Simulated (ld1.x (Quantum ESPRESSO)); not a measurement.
At (Z = 85), TM: configuration errors across variants

astatine, norm-conserving Troullier–Martins (Kleinman–Bylander form), made with ld1.x (Quantum ESPRESSO) 7.5 (PBE, scalar-relativistic). Core [Xe] 4f14 5d10, reference 6s1.75 6p5.25. Waves: 6s (bound): rc 1.85 bohr; 6p (bound): rc 2.05 bohr; 6d channel at -0.1 Ry: rc 1.85 bohr. Local part: the d channel. Core correction: none.

All-electron excitation energies from the reference (eV): (1) 6s2 6p5 -3.186; (2) 6s2 6p4 7.298; (3) 6s2 6p3 26.000; (4) 6s2 6p4.5 1.080; (5) 6s1 6p5 20.837; (6) 6s2 6p1 90.742; (7) 6s2 6p2 53.627.

Tests that are not counted but printed errors over 1 eV. “wave 6d channel at -0.1 Ry: rc 1.85 bohr becomes 6d channel at 0.57 Ry: rc 1.85 bohr”: 6s2 6p1 (solver errors, printed error -37.4 eV).

3 further variants failed, have other tests or another functional or relativity, and are left out.

A true bound ghost makes a file unfit for plane-wave use even where its test errors are small: the radial tests pick states by their node count and pass the ghost by. Where a test does run into it, the solver fails or the error is huge.

Errors AE − PS in meV (a dash: test not solved or not reliable):

| change | (1) | (2) | (3) | (4) | (5) | (6) | (7) | bound ghosts |
| --- | --- | --- | --- | --- | --- | --- | --- | --- |
| base | +0.9 | -7.2 | -34 | -1.5 | -9.0 | -141 | -86 | s, p |
| wave 6d channel at -0.1 Ry: rc 1.85 bohr becomes 6d channel at -0.1 Ry: rc 2.42 bohr | +0.4 | -16 | -84 | -2.7 | -41 | -310 | -201 | s, p |
| core correction a·sin(br)/r model core inside 1.76 bohr | -0.8 | -8.0 | -42 | -2.5 | -36 | -330 | -135 | s, p |
| wave 6p (bound): rc 2.05 bohr becomes 6p (bound): rc 2.28 bohr | +0.9 | -7.2 | -34 | -1.5 | -9.1 | -139 | -85 | s, p |
| wave 6s (bound): rc 1.85 bohr becomes 6s (bound): rc 1.38 bohr | +0.8 | -6.0 | -28 | -1.2 | -7.7 | -89 | -66 | s, p |
| local potential all-electron potential smoothed inside 1.80 bohr (lloc = -2) | +1.1 | -4.1 | -15 | -1.2 | +4.4 | -55 | -35 | d |
| wave 6d channel at -0.1 Ry: rc 1.85 bohr becomes 6d channel at 0.57 Ry: rc 1.85 bohr | +0.9 | -6.8 | -31 | -1.5 | -7.7 | – | -78 | s, p |

(1) Give the same row for: wave 6d channel at -0.1 Ry: rc 1.85 bohr becomes 6d channel at 7.5 Ry: rc 1.85 bohr.

Results:

(1) +1.0, -5.3, -24, -1.3, -0.9, -113, -62; bound ghosts: s.

Cost: 8 timed runs behind this took 3.8 to 7.6 s of wall time each (median 4.3 s), on one thread (processor not recorded).
